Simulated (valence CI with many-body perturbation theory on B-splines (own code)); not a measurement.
Ra75+: calculated level list

Computed by relativistic CI+MBPT: three valence electrons over a frozen Dirac-Fock core [Ne], radial functions for each j: 11 s, 11 p, 9 d, 7 f, 5 g, 2 h, 1 i, with the one-electron correlation potential Σ1 (screened to all orders), the two-electron term Σ2, the three-electron term Σ3, Breit, model QED; selected single and double excitations, second order for the rest (own B-spline code, finite nucleus).

No measured spectrum was set against this ion. As an estimate, large intervals hold to a few tenths of a per cent, small ones and those within an open d or f shell to about a per cent.

Levels 1 to 45 of 70, with energies above the lowest level, (3s^2 3p1/2) J=1/2. "Leading %" is the weight of the configuration and term that name the level; weights of strongly mixed levels are sums over their largest components and can fall short. In the jj column 3d3/2^4 stands for four electrons in 3d with j = 3/2. Lifetimes count E1, E2, E3, M1 and M2 decay at the calculated energies, and are blank where another channel may lead or the interval is too uncertain; long ones can be off by a factor of two.

| No. | Configuration | Term | J | E (eV) | Leading % | Leading jj | Second component | Lifetime |
| --- | --- | --- | --- | --- | --- | --- | --- | --- |
| 1 | 3s2 3p | 2P° | 1/2 | 0.0 | 100 | 3s^2 3p1/2 (100 %) |  |  |
| 2 | 3s 3p2 | 4P | 1/2 | 224.5 | 49 | 3s 3p1/2^2 (100 %) | 32 % 3s 3p2 2S | 15.5 ps |
| 3 | 3s2 3p | 2P° | 3/2 | 844.2 | 99 | 3s^2 3p3/2 (99 %) |  | 159 ps |
| 4 | 3s 3p2 | 4P | 3/2 | 1029.0 | 87 | 3s 3p1/2 3p3/2 (99 %) | 10 % 3s 3p2 2D | 12.8 ps |
| 5 | 3s 3p2 | 2D | 5/2 | 1052.4 | 64 | 3s 3p1/2 3p3/2 (99 %) | 36 % 3s 3p2 4P | 40.9 ps |
| 6 | 3s 3p2 | 2D | 3/2 | 1075.1 | 42 | 3s 3p1/2 3p3/2 (74 %) | 29 % 3s 3p2 2P | 363 fs |
| 7 | 3s 3p2 | 2P | 1/2 | 1090.4 | 68 | 3s 3p1/2 3p3/2 (100 %) | 31 % 3s 3p2 4P | 73.6 fs |
| 8 | 3s2 3d | 2D | 3/2 | 1139.6 | 73 | 3s^2 3d3/2 (73 %) | 17 % 3s 3p2 2D | 54.0 fs |
| 9 | 3s 3p 3d | 4F° | 3/2 | 1287.4 | 52 | 3s 3p1/2 3d3/2 (79 %) | 13 % 3s 3p 3d 2D° | 3.25 ps |
| 10 | 3p3 | 2P° | 3/2 | 1306.2 | 28 | 3p1/2^2 3p3/2 (58 %) | 24 % 3s 3p 3d 4F° | 526 fs |
| 11 | 3s2 3d | 2D | 5/2 | 1307.6 | 98 | 3s^2 3d5/2 (98 %) |  | 1.45 ps |
| 12 | 3s 3p 3d | 4F° | 5/2 | 1314.5 | 39 | 3s 3p1/2 3d3/2 (99 %) | 35 % 3s 3p 3d 2F° | 22.7 ps |
| 13 | 3s 3p 3d | 4D° | 1/2 | 1349.0 | 54 | 3s 3p1/2 3d3/2 (100 %) | 40 % 3s 3p 3d 2P° | 95.3 fs |
| 14 | 3s 3p 3d | 4D° | 3/2 | 1361.9 | 26 | 3s 3p1/2 3d3/2 (80 %) | 22 % 3s 3p 3d 2P° | 56.1 fs |
| 15 | 3s 3p 3d | 4P° | 5/2 | 1497.0 | 38 | 3s 3p1/2 3d5/2 (100 %) | 32 % 3s 3p 3d 4D° | 1.52 ps |
| 16 | 3s 3p 3d | 2F° | 7/2 | 1516.4 | 39 | 3s 3p1/2 3d5/2 (100 %) | 38 % 3s 3p 3d 4F° | 1.83 ps |
| 17 | 3s 3p 3d | 2F° | 5/2 | 1528.8 | 50 | 3s 3p1/2 3d5/2 (99 %) | 23 % 3s 3p 3d 2D° | 1.64 ps |
| 18 | 3s 3p 3d | 2P° | 3/2 | 1533.2 | 38 | 3s 3p1/2 3d5/2 (96 %) | 32 % 3s 3p 3d 2D° | 714 fs |
| 19 | 3p2 3d | 2D | 3/2 | 1562.1 | 43 | 3p1/2^2 3d3/2 (99 %) | 33 % 3p2 3d 4F | 4.38 ps |
| 20 | 3p2 3d | 2D | 5/2 | 1765.1 | 36 | 3p1/2^2 3d5/2 (99 %) | 19 % 3p2 3d 4D | 1.43 ps |
| 21 | 3s 3p2 | 4P | 5/2 | 1886.7 | 64 | 3s 3p3/2^2 (100 %) | 36 % 3s 3p2 2D | 307 fs |
| 22 | 3s 3p2 | 2S | 1/2 | 1934.1 | 67 | 3s 3p3/2^2 (99 %) | 20 % 3s 3p2 4P | 101 fs |
| 23 | 3s 3p2 | 2P | 3/2 | 1942.9 | 58 | 3s 3p3/2^2 (99 %) | 32 % 3s 3p2 2D | 49.9 fs |
| 24 | 3p3 | 2D° | 5/2 | 2126.6 | 56 | 3p1/2 3p3/2^2 (56 %) | 17 % 3s 3p 3d 2D° | 202 fs |
| 25 | 3p3 | 4S° | 3/2 | 2136.3 | 47 | 3p1/2 3p3/2^2 (86 %) | 39 % 3p3 2D° | 73.4 fs |
| 26 | 3p3 | 2P° | 1/2 | 2155.8 | 49 | 3s 3p3/2 3d3/2 (50 %) | 37 % 3s 3p 3d 4P° | 96.2 fs |
| 27 | 3s 3p 3d | 4D° | 3/2 | 2159.4 | 42 | 3s 3p3/2 3d3/2 (92 %) | 30 % 3s 3p 3d 4P° | 81.7 fs |
| 28 | 3s 3p 3d | 4P° | 1/2 | 2163.1 | 45 | 3s 3p3/2 3d3/2 (68 %) | 31 % 3p3 2P° | 110 fs |
| 29 | 3s 3p 3d | 2F° | 7/2 | 2168.0 | 44 | 3s 3p3/2 3d3/2 (98 %) | 42 % 3s 3p 3d 4F° | 133 fs |
| 30 | 3s 3p 3d | 4D° | 5/2 | 2169.1 | 28 | 3s 3p3/2 3d3/2 (70 %) | 28 % 3p3 2D° | 64.6 fs |
| 31 | 3s 3p 3d | 2D° | 3/2 | 2205.8 | 57 | 3s 3p3/2 3d3/2 (92 %) | 17 % 3s 3p 3d 4P° | 45.4 fs |
| 32 | 3s 3p 3d | 2F° | 5/2 | 2219.3 | 60 | 3s 3p3/2 3d3/2 (86 %) | 13 % 3p3 2D° | 38.9 fs |
| 33 | 3s 3p 3d | 2P° | 1/2 | 2228.4 | 57 | 3s 3p3/2 3d3/2 (80 %) | 19 % 3s 3p 3d 4D° | 35.5 fs |
| 34 | 3s 3p 3d | 4F° | 9/2 | 2315.6 | 100 | 3s 3p3/2 3d5/2 (100 %) |  | 359 ps |
| 35 | 3s 3p 3d | 2D° | 5/2 | 2343.2 | 45 | 3s 3p3/2 3d5/2 (99 %) | 39 % 3s 3p 3d 4P° | 386 fs |
| 36 | 3s 3p 3d | 2F° | 7/2 | 2352.7 | 47 | 3s 3p3/2 3d5/2 (98 %) | 44 % 3s 3p 3d 4D° | 768 fs |
| 37 | 3s 3p 3d | 2D° | 3/2 | 2358.3 | 44 | 3s 3p3/2 3d5/2 (97 %) | 37 % 3s 3p 3d 2P° | 446 fs |
| 38 | 3p2 3d | 2F | 5/2 | 2371.4 | 47 | 3p1/2 3p3/2 3d3/2 (90 %) | 34 % 3p2 3d 4F | 196 fs |
| 39 | 3s 3p 3d | 2F° | 7/2 | 2378.3 | 70 | 3s 3p3/2 3d5/2 (100 %) | 19 % 3s 3p 3d 4D° | 82.5 fs |
| 40 | 3p2 3d | 4F | 3/2 | 2382.1 | 41 | 3p1/2 3p3/2 3d3/2 (98 %) | 25 % 3p2 3d 4D | 112 fs |
| 41 | 3p2 3d | 4D | 1/2 | 2385.8 | 80 | 3p1/2 3p3/2 3d3/2 (100 %) | 16 % 3p2 3d 2P | 98.3 fs |
| 42 | 3s 3p 3d | 2P° | 1/2 | 2387.9 | 82 | 3s 3p3/2 3d5/2 (97 %) | 8 % 3s 3p 3d 4D° | 635 fs |
| 43 | 3p2 3d | 2G | 7/2 | 2392.3 | 55 | 3p1/2 3p3/2 3d3/2 (98 %) | 25 % 3p2 3d 2F | 115 fs |
| 44 | 3s 3p 3d | 2P° | 3/2 | 2402.5 | 73 | 3s 3p3/2 3d5/2 (99 %) | 10 % 3s 3p 3d 4P° | 75.1 fs |
| 45 | 3s 3p 3d | 2D° | 5/2 | 2404.7 | 61 | 3s 3p3/2 3d5/2 (97 %) | 22 % 3s 3p 3d 2F° | 77.8 fs |

The ionisation energy to 3s2 1S_0 of the next ion comes out as 10365 eV (NIST: 10360 ± 100 eV (theoretical)). All 70 levels together are meant to be complete up to 2732.8 eV.

The calculation behind this took 92 s (wall time) on one thread of Arm Neoverse V1. The host was shared with other jobs, which can slow a run.
